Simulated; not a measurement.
Reactions of `[F][SnH2][O]C(F)(F)F`.

Calculated with an electronic-structure code (gas phase, PBE0-D4/def2-TZVP geometries, no zero-point term in ΔE). CCSD(T)/CBS adds triple-zeta CCSD(T) − MP2 to the extrapolated MP2 energy (def2 sets, frozen cores). This one scheme is used for every species, atoms too. No spin–orbit coupling; open shells (•) take unrestricted orbitals. Spin–orbit coupling would lower the free atoms: a little for C, F, O; strongly for Sn. Elements past krypton have def2 core potentials. For As, Sn outer-core shells are correlated without core-valence functions, so the limit isn't a true one: a few kJ/mol of doubt a bond, and 10 to 20 or more in all where bonds break to atoms. Scalar relativity is left out up to krypton. One conformer a species, not always the lowest.

Order these by ΔE at CCSD(T)/CBS, lowest first. (Estimate.)
A. `[F][SnH2][O]C(F)(F)F` → C• + 4 F• + 2 H• + O• + Sn•
B. `[F][SnH2][O]C(F)(F)F` + `FC[SiH3]` → `F[CH2][SnH2][F]` + `FC(F)(F)O[SiH3]`
C. `[F][SnH2][O]C(F)(F)F` + `OB[SiH3]` → `O[BH][SnH2][F]` + `FC(F)(F)O[SiH3]`
D. `[F][SnH2][O]C(F)(F)F` + `[AsH3]` → `[F][SnH2][AsH2]` + `OC(F)(F)F`
E. `[F][SnH2][O]C(F)(F)F` + `C=CCC=O` → `C=C[CH2][SnH2][F]` + `O=COC(F)(F)F`
F. `[F][SnH2][O]C(F)(F)F` + `C=C(N)BF` → `C=[C](N)[SnH2][F]` + `FBOC(F)(F)F`
G. `[F][SnH2][O]C(F)(F)F` + `O[Si@H](Cl)C[Si@@H](O)F` → `[F][SnH]([Cl])[O]C(F)(F)F` + `O[SiH2]C[SiH](O)F`

C (-71.8 kJ/mol), F (-45.3 kJ/mol), B (-30.1 kJ/mol), D (-17.5 kJ/mol), G (+26.6 kJ/mol), E (+43.0 kJ/mol), A (+3230.3 kJ/mol).

Largest T1 diagnostic: 0.015, for `O[BH][SnH2][F]`.

Wall times of runs on species here (4 to 13 atoms): PBE0-D4/def2-TZVP relaxation (18 runs), 1.4 s to 2.4 min each on 2 to 4 threads, plus one NVIDIA H100 GPU for 4 of the runs; PBE0-D4/def2-TZVP vibrational analysis (12 runs), 4.7 s to 3.5 min each on 2 to 4 threads. They ran on various AMD EPYC, Arm Neoverse and Intel Xeon processors (where recorded). Some hosts and some GPUs were shared with other jobs. The program was a development build.
